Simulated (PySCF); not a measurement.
[V(CN)6]4-: what the settings change

[V(CN)6]4- holds V(II), d3, at total charge -4. The structure is a PBE0-D3(BJ)/def2-SVP, IEF-PCM water geometry optimised for multiplicity 4; coordination octahedral, point group Oh, metal–donor distances 2.18 Å.

```
13

V     0.0000    0.0000    0.0000
C     0.0000    2.1764    0.0000
N     0.0000    3.3507    0.0000
C     0.0000   -2.1764    0.0000
N     0.0000   -3.3507    0.0000
C     0.0000    0.0000    2.1764
N     0.0000    0.0000    3.3507
C     0.0000    0.0000   -2.1764
N     0.0000    0.0000   -3.3507
C     2.1764    0.0000    0.0000
N     3.3507    0.0000    0.0000
C    -2.1764    0.0000    0.0000
N    -3.3507    0.0000    0.0000
```

Method (PySCF 2.14, density fitting): CASSCF(3,5) with orbitals averaged over all microstates of the shell, strongly contracted NEVPT2 on the averaged canonical orbitals; basis x2c-TZVPall on the metal, x2c-SVPall elsewhere; spin-free X2C; IEF-PCM water; spin-orbit coupling by state interaction with the mean-field operator over all roots.

Base run: NEVPT2 ground state 4A2g, next 2Eg at 12028, then 2T1g at 12713 cm⁻¹, 10Dq(CASSCF) 21140, B(CASSCF) 763, ζ 155 cm⁻¹, g 1.989 1.989 1.989, μeff(300 K) 3.87 μB.

(1) What happens with orbitals averaged over the highest spin alone?

NEVPT2 lifts 4T2g from 19146 to 24984 cm⁻¹; on the d shell alone it tends to overshoot states that fill the eg-type orbitals.

Results:

(1) NEVPT2 ground state 4A2g, next 2Eg at 12327, then 2T1g at 13047 cm⁻¹, 10Dq(CASSCF) 21232, B(CASSCF) 799, ζ 160 cm⁻¹, g 1.988 1.988 1.988, μeff(300 K) 3.87 μB.

Of two timed runs behind this (inputs of 13 atoms), the shorter needed 27 s of wall time and the longer 28 s, on one thread of Intel Xeon Platinum 8488C. The hosts were shared with other jobs.
